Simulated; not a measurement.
All-electron atom: Ar+ in [Ne] 3s2 3p5.

All-electron calculation, scalar-relativistic Kohn-Sham, exchange-only r2SCAN, spin-polarised, spherical densities, finite nucleus; open shells are filled with parallel spins first; meta-GGA in the generalised Kohn-Sham scheme; Fermi nuclear charge, rms radius 3.4274 fm. Program: a radial shooting solver on a logarithmic mesh with Libxc functionals.

Energy parts (eV):
| part | energy |
|---|---|
| total | -14371.752 |
| kinetic | 14463.788 |
| electron-nucleus | -34106.591 |
| Hartree | 6085.128 |
| exchange | -814.077 |

Orbitals (lengths in bohr, moments of r in powers of bohr; r(90%) holds 90 % of the orbital's charge):
| orbital | occ. | eigenvalue (eV) | r(90%) | <r^2> |
|---|---|---|---|---|
| 1s up | 1 | -3150.155 | 0.153 | 0.009893 |
| 1s down | 1 | -3149.846 | 0.153 | 0.009891 |
| 2s up | 1 | -316.1432 | 0.643 | 0.2017 |
| 2s down | 1 | -315.9732 | 0.643 | 0.2016 |
| 2p up | 3 | -246.5727 | 0.622 | 0.1756 |
| 2p down | 3 | -246.2279 | 0.622 | 0.1755 |
| 3s up | 1 | -38.0169 | 2.07 | 2.179 |
| 3s down | 1 | -36.2355 | 2.09 | 2.215 |
| 3p up | 3 | -22.4317 | 2.39 | 2.821 |
| 3p down | 2 | -20.7830 | 2.44 | 2.915 |

The highest occupied level is 3p down at -20.783 eV. The spin density at the nucleus is 0.1615 e/bohr^3 (1s -0.2494, 2s 0.2080, 3s 0.2029).

The run behind this needed 0.15 s (wall time) on one thread (processor not recorded).
